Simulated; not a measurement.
Reactions of `[CH3][Zn][CH2][AlH2]`.

Computed with an electronic-structure code on PBE0-D4/def2-TZVP structures; ΔE is electronic, products minus reactants. CCSD(T)/CBS adds triple-zeta CCSD(T) − MP2 to the extrapolated MP2 energy (def2 sets, frozen cores). This one scheme is used for every species. Functionals use def2-TZVPP. Elements past krypton have def2 core potentials. For Te outer-core shells are correlated without core-valence functions, which leaves a few kJ/mol of doubt a bond. Scalar relativity is left out up to krypton. One conformer a species, not always the lowest. Close contacts that the SMILES don't draw, and that count in the energies: Al···S 2.51 Å in `N=CS[CH2][AlH2]`; Cl···Zn 2.90 Å in `[CH3][Zn][S][Si](Cl)(Cl)Cl`.

| reaction | ωB97M-V (eV) | ωB97X-V (eV) | r2SCAN-D4 (eV) | CCSD/CBS(def2) (eV) | CCSD(T)/CBS(def2) (eV) |
| --- | --- | --- | --- | --- | --- |
| `[CH3][Zn][CH2][AlH2]` + `N=CS` → `N=CS[CH2][AlH2]` + `[CH3][ZnH]` | 0.41 | 0.42 | 0.37 | 0.51 | 0.47 |
| `[CH3][Zn][CH2][AlH2]` + CH₃OH → `C[O][Zn][CH3]` + `[CH3][AlH2]` | -0.30 | -0.36 | -0.33 | -0.33 | -0.31 |
| `[CH3][Zn][CH2][AlH2]` + `BO[Si](O)(O)O` → `O[Si](O)(O)[O][AlH2]` + `B[CH2][Zn][CH3]` | -0.63 | -0.62 | -0.64 | -0.67 | -0.66 |
| `[CH3][Zn][CH2][AlH2]` + trimethylsilanol → `[CH3][Zn][O][Si](C)(C)C` + `[CH3][AlH2]` | -0.62 | -0.68 | -0.63 | -0.70 | -0.67 |
| `[CH3][Zn][CH2][AlH2]` + `N[SiH2]N` → `N[SiH2]N[CH2][AlH2]` + `[CH3][ZnH]` | 1.12 | 1.09 | 1.20 | 1.21 | 1.23 |
| `[CH3][Zn][CH2][AlH2]` + H₂Te → `[CH3][Zn][TeH]` + `[CH3][AlH2]` | -1.20 | -1.20 | -1.19 | -1.28 | -1.24 |
| `[CH3][Zn][CH2][AlH2]` + `S[Si](Cl)(Cl)Cl` → `[CH3][Zn][S][Si](Cl)(Cl)Cl` + `[CH3][AlH2]` | -1.25 | -1.25 | -1.24 | -1.28 | -1.26 |

Largest T1 diagnostic: 0.015, for `C[O][Zn][CH3]`.

Wall times of runs on species here (3 to 19 atoms): PBE0-D4/def2-TZVPP single point (18 runs), 0.25 to 9 s each on 2 to 4 threads, plus one NVIDIA H100 GPU for 2 of the runs; PBE0-D4/def2-TZVP vibrational analysis (13 runs), 1.5 s to 6 min each on 2 to 4 threads, plus one NVIDIA H100 GPU for 4 of the runs. They ran on various AMD EPYC, Arm Neoverse and Intel Xeon processors (where recorded). Some hosts and some GPUs were shared, so the times are rough. The program was a development build.
